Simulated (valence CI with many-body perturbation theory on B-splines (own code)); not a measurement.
Mc¹⁰⁰⁺: calculated level list

Method: configuration interaction combined with many-body perturbation theory (CI+MBPT): five valence electrons over a frozen Dirac-Fock core [Ne], radial functions for each j: 11 s, 11 p, 10 d, 8 f, 5 g, 2 h, with the one-electron correlation potential Σ1 (screened to all orders), the two-electron term Σ2, the three-electron term Σ3, Breit, model QED; selected single and double excitations, second order for the rest, scaled by the run's own slope (own B-spline code, finite nucleus).

The last digits are not significant, and no measured levels were compared; by estimate large intervals hold to a few tenths of a per cent, small ones and those within an open d or f shell to about a per cent. Among the levels kept, up to 4000 cm⁻¹ of a level comes from second order outside the variational space, and about a tenth of that is noise between levels of different J, which matters for small intervals. The start configuration was taken from a lighter ion of the sequence.

Levels 136 to 180 of 194, with energies above the lowest level, (3s^2 3p1/2^2 3p3/2) J=3/2. "Leading %" is the weight of the configuration and term that name the level; weights of strongly mixed levels are sums over their largest components and can fall short. In the jj column 3d3/2^4 stands for four electrons in 3d with j = 3/2. Lifetimes count E1, E2, E3, M1 and M2 decay at the calculated energies, and are blank where another channel may lead or the interval is too uncertain; long ones can be off by a factor of two.

```tsv
No.	Configuration	Term	J	E (eV)	Leading %	Lifetime	g	Leading jj
136	3s3p²3d²	⁴D	7/2	8181.4	12	2.01 fs	1.152	3s 3p1/2 3p3/2 3d3/2^2 (78 %)
137	3s²3d³	²D	3/2	8206.5	11	2.26 fs	0.969	3s 3p1/2 3p3/2 3d3/2^2 (60 %)
138	3s3p²3d²	²P	1/2	8217.4	38	2.01 fs	1.153	3s 3p1/2 3p3/2 3d3/2^2 (99 %)
139	3s²3p²4f	²F°	5/2	8234.6	43	594 as	0.838	3s^2 3p1/2^2 4f5/2 (100 %)
140	3s3p²3d²	²F	5/2	8240.4	30	1.43 fs	0.960	3s 3p1/2 3p3/2 3d3/2^2 (90 %)
141	3s3p²3d²	²D	3/2	8244.2	15	1.70 fs	0.901	3s 3p1/2 3p3/2 3d3/2^2 (84 %)
142	3s3p³3d	⁶D°	9/2	8246.3	46	21.3 fs	1.341	3s 3p1/2 3p3/2^2 3d5/2 (97 %)
143	3s3p²3d²	²P	1/2	8250.5	32	1.56 fs	1.044	3s 3p1/2 3p3/2 3d3/2^2 (92 %)
144	3s3p³3d	⁴D°	7/2	8253.7	46	18.2 fs	1.355	3s 3p1/2 3p3/2^2 3d5/2 (96 %)
145	3s3p³3d	⁴G°	11/2	8286.7	98	26.9 fs	1.232	3s 3p1/2 3p3/2^2 3d5/2 (98 %)
146	3s3p³3d	⁴F°	9/2	8290.5	61	21.6 fs	1.228	3s 3p1/2 3p3/2^2 3d5/2 (97 %)
147	3s3p³3d	⁴D°	1/2	8294.3	41	16.2 fs	0.945	3s 3p1/2 3p3/2^2 3d5/2 (91 %)
148	3s3p³3d	⁴D°	5/2	8316.1	35	16.6 fs	1.335	3s 3p1/2 3p3/2^2 3d5/2 (93 %)
149	3s3p³3d	⁴D°	3/2	8327.8	36	13.4 fs	1.200	3s 3p1/2 3p3/2^2 3d5/2 (97 %)
150	3s3p³3d	²S°	1/2	8329.0	44	15.4 fs	1.449	3s 3p1/2 3p3/2^2 3d5/2 (96 %)
151	3s3p³3d	⁴D°	5/2	8330.1	30	12.6 fs	1.298	3s 3p1/2 3p3/2^2 3d5/2 (88 %)
152	3s3p³3d	²F°	7/2	8330.1	47	14.1 fs	1.113	3s 3p1/2 3p3/2^2 3d5/2 (85 %)
153	3s²3d³	²D	3/2	8333.6	28	1.11 fs	0.801	3s^2 3d3/2^3 (63 %)
154	3s3p³3d	²P°	3/2	8340.5	48	12.4 fs	1.341	3s 3p1/2 3p3/2^2 3d5/2 (85 %)
155	3s3p³3d	²G°	9/2	8343.2	53	8.92 fs	1.119	3s 3p1/2 3p3/2^2 3d5/2 (65 %)
156	3s3p³3d	⁴D°	7/2	8345.7	19	8.86 fs	1.208	3s 3p1/2 3p3/2^2 3d5/2 (76 %)
157	3s²3p²4f	²F°	7/2	8347.8	38	638 as	1.126	3s^2 3p1/2^2 4f7/2 (100 %)
158	3s3p³3d	⁴D°	5/2	8350.2	28	7.24 fs	1.182	3s 3p1/2 3p3/2^2 3d5/2 (78 %)
159	3s3p³3d	²D°	5/2	8366.5	40	15.8 fs	1.197	3s 3p1/2 3p3/2^2 3d5/2 (94 %)
160	3s3p³3d	⁴D°	7/2	8370.7	38	3.59 fs	1.194	3s 3p1/2 3p3/2^2 3d5/2 (95 %)
161	3s3p³3d	²F°	7/2	8374.4	42	8.59 fs	1.189	3s 3p1/2 3p3/2^2 3d5/2 (88 %)
162	3s3p³3d	²D°	3/2	8376.8	23	14.5 fs	1.075	3s 3p1/2 3p3/2^2 3d5/2 (79 %)
163	3s3p³3d	²F°	5/2	8380.7	34	8.45 fs	1.061	3s 3p1/2 3p3/2^2 3d5/2 (86 %)
164	3s3p³3d	²S°	1/2	8388.3	24	9.80 fs	1.175	3s 3p1/2 3p3/2^2 3d5/2 (72 %)
165	3s3p³3d	²D°	3/2	8398.8	33	5.64 fs	1.100	3s 3p1/2 3p3/2^2 3d5/2 (88 %)
166	3s3p³3d	²D°	3/2	8408.0	22	4.91 fs	1.192	3s 3p1/2 3p3/2^2 3d5/2 (79 %)
167	3s3p³3d	⁴D°	5/2	8408.6	13	4.24 fs	1.111	3s 3p1/2 3p3/2^2 3d5/2 (78 %)
168	3s²3p3d²	⁴G°	9/2	8418.3	49	2.82 fs	1.129	3s^2 3p3/2 3d3/2 3d5/2 (72 %)
169	3s²3p3d²	²H°	11/2	8422.7	75	5.56 fs	1.101	3s^2 3p3/2 3d3/2 3d5/2 (97 %)
170	3s²3p3d²	⁴F°	7/2	8433.6	28	2.25 fs	1.189	3s^2 3p3/2 3d3/2 3d5/2 (67 %)
171	3s²3p3d²	²G°	7/2	8440.3	40	4.51 fs	1.070	3s^2 3p3/2 3d3/2 3d5/2 (93 %)
172	3s²3p3d²	²F°	5/2	8443.9	22	3.78 fs	1.039	3s^2 3p3/2 3d3/2 3d5/2 (80 %)
173	3s²3p3d²	⁴P°	5/2	8445.5	41	2.74 fs	1.390	3s^2 3p3/2 3d3/2 3d5/2 (80 %)
174	3s²3p3d²	⁴D°	3/2	8450.8	26	2.67 fs	1.075	3s^2 3p3/2 3d3/2 3d5/2 (72 %)
175	3s²3p3d²	²S°	1/2	8460.3	24	2.22 fs	1.518	3s^2 3p3/2 3d3/2 3d5/2 (65 %)
176	3p³3d²	⁴F°	3/2	8460.5	10	56.9 fs	0.811	3p1/2^2 3p3/2 3d3/2^2 (68 %)
177	3s²3p3d²	²G°	7/2	8472.8	33	2.80 fs	1.084	3s^2 3p3/2 3d3/2 3d5/2 (81 %)
178	3s²3p3d²	²G°	9/2	8475.6	62	3.33 fs	1.062	3s^2 3p3/2 3d3/2 3d5/2 (86 %)
179	3s²3p3d²	⁴D°	5/2	8482.5	32	2.56 fs	1.169	3s^2 3p3/2 3d3/2 3d5/2 (74 %)
180	3s²3p3d²	²D°	3/2	8488.8	49	3.69 fs	0.948	3s^2 3p3/2 3d3/2 3d5/2 (89 %)
```

Where two levels of one J and parity lie close, their mixing, g and order are uncertain.

The run behind this needed 2.8 min on one thread of Arm Neoverse V1. The host was shared with other jobs, which can slow a run.
